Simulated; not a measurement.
Geometry optimisation, DFT PBE, scalar-relativistic, plane waves, PAW.

Input:

```yaml
accuracy: low
crystal:
  lattice:
    - [6.704727, 0.0, 0.0]
    - [0.0, 6.704727, 0.0]
    - [0.0, 0.0, 6.704727]
  atoms:
    - { symbol: O, position: [0.2528502, 0.0362567, 0.7193486] }
    - { symbol: H, position: [0.25132, 0.1512665, 0.6319467] }
    - { symbol: H, position: [0.2554779, -0.0763469, 0.628893] }
    - { symbol: O, position: [0.6602414, 0.8129116, 0.311879] }
    - { symbol: H, position: [0.6373584, 0.9551912, 0.3219572] }
    - { symbol: H, position: [0.6123928, 0.7790857, 0.1798372] }
    - { symbol: O, position: [0.7490509, 0.3856605, 0.0656128] }
    - { symbol: H, position: [0.6919234, 0.4961801, 0.1390333] }
    - { symbol: H, position: [0.7483629, 0.4307885, -0.0716158] }
    - { symbol: O, position: [0.0818411, 0.9856143, 0.260315] }
    - { symbol: H, position: [0.0574919, 1.1147752, 0.2003711] }
    - { symbol: H, position: [0.0617092, 0.8923799, 0.1518219] }
    - { symbol: O, position: [0.7629569, 0.954807, 0.9572341] }
    - { symbol: H, position: [0.6353464, 0.9606378, 0.8897785] }
    - { symbol: H, position: [0.7461276, 1.041677, 1.0714229] }
    - { symbol: O, position: [0.0981248, 0.575164, 0.5170397] }
    - { symbol: H, position: [0.1488386, 0.7070791, 0.4871196] }
    - { symbol: H, position: [0.1388061, 0.4955213, 0.4035902] }
    - { symbol: O, position: [0.4390354, 0.457109, 0.7827241] }
    - { symbol: H, position: [0.5320943, 0.4148493, 0.6806317] }
    - { symbol: H, position: [0.4040288, 0.3346784, 0.8509442] }
    - { symbol: O, position: [0.1700255, 0.5955924, 0.0807369] }
    - { symbol: H, position: [0.141064, 0.7028631, -0.0115828] }
    - { symbol: H, position: [0.1279372, 0.4766359, 0.0104047] }
    - { symbol: F, position: [0.7647605, 0.8377103, 0.6311305] }
    - { symbol: H, position: [0.8028669, 0.7081541, 0.6652535] }
basis:
  ecutwfc: 420.0
kpoints:
  mp_grid: { grid: [1, 1, 1] }
hamiltonian:
  xc: pbe
scf:
  occupations: { method: fermi_dirac, width: 0.05 }
  lower_state_search: "off"
relax:
  f_tol: 0.3
  max_steps: 15
  adjacent_minimum: "off"
```

Launched with:

```bash
$ dft run input.yaml --threads 1 --pin off --max-ram 3072MiB --backend cpu --events-out ev --progress --plain --runs-dir out
```

Task: Where does it end, and by what steps?

Result: It did not converge within its limit. Limits of this set-up: coarse k mesh, low accuracy level. After 14 steps the energy has fallen by 4.443 eV; H5 moved furthest, 1.58 Å.

```json
{"step": "0", "energy less start (eV)": "0.0000", "largest force component (eV/Å)": "0.817", "accepted": "yes"}
{"step": "1", "energy less start (eV)": "-0.6922", "largest force component (eV/Å)": "1.035", "accepted": "yes"}
{"step": "2", "energy less start (eV)": "-1.2627", "largest force component (eV/Å)": "2.045", "accepted": "yes"}
{"step": "3", "energy less start (eV)": "-1.9502", "largest force component (eV/Å)": "1.546", "accepted": "yes"}
{"step": "4", "energy less start (eV)": "-2.4329", "largest force component (eV/Å)": "1.027", "accepted": "yes"}
{"step": "5", "energy less start (eV)": "-2.7948", "largest force component (eV/Å)": "0.804", "accepted": "yes"}
{"step": "6", "energy less start (eV)": "-3.1044", "largest force component (eV/Å)": "0.673", "accepted": "yes"}
{"step": "7", "energy less start (eV)": "-3.3790", "largest force component (eV/Å)": "1.630", "accepted": "yes"}
{"step": "8", "energy less start (eV)": "-3.6076", "largest force component (eV/Å)": "1.420", "accepted": "yes"}
{"step": "9", "energy less start (eV)": "-3.8085", "largest force component (eV/Å)": "0.815", "accepted": "yes"}
{"step": "10", "energy less start (eV)": "-3.9700", "largest force component (eV/Å)": "0.601", "accepted": "yes"}
{"step": "11", "energy less start (eV)": "-4.1286", "largest force component (eV/Å)": "0.629", "accepted": "yes"}
{"step": "12", "energy less start (eV)": "-4.2479", "largest force component (eV/Å)": "0.580", "accepted": "yes"}
{"step": "13", "energy less start (eV)": "-4.3580", "largest force component (eV/Å)": "0.476", "accepted": "yes"}
{"step": "14", "energy less start (eV)": "-4.4425", "largest force component (eV/Å)": "0.401", "accepted": "yes"}
```

```xyz
26
Lattice="6.7047 0.0000 0.0000 0.0000 6.7047 0.0000 0.0000 0.0000 6.7047" Properties=species:S:1:pos:R:3
O 2.123 0.582 4.141
H 1.767 0.503 3.224
H 2.887 -0.017 4.143
O 3.880 4.869 1.926
H 4.303 4.965 2.807
H 4.240 5.636 1.406
O 4.903 2.842 0.353
H 4.526 3.450 1.047
H 4.228 2.923 -0.373
O 0.924 6.516 1.743
H 0.054 6.757 1.322
H 1.181 5.728 1.206
O 5.195 6.846 7.178
H 5.316 6.530 6.264
H 5.022 7.828 7.138
O 0.521 4.422 3.456
H 0.724 5.321 3.079
H 0.544 3.882 2.623
O 2.723 2.924 5.422
H 2.694 3.613 4.722
H 2.472 2.077 4.950
O 0.806 3.854 0.691
H 1.488 3.424 0.125
H -0.066 3.525 0.359
F 5.114 5.078 4.463
H 5.995 4.713 4.062
```

The run took 22 s on 1 CPU thread of a shared host.
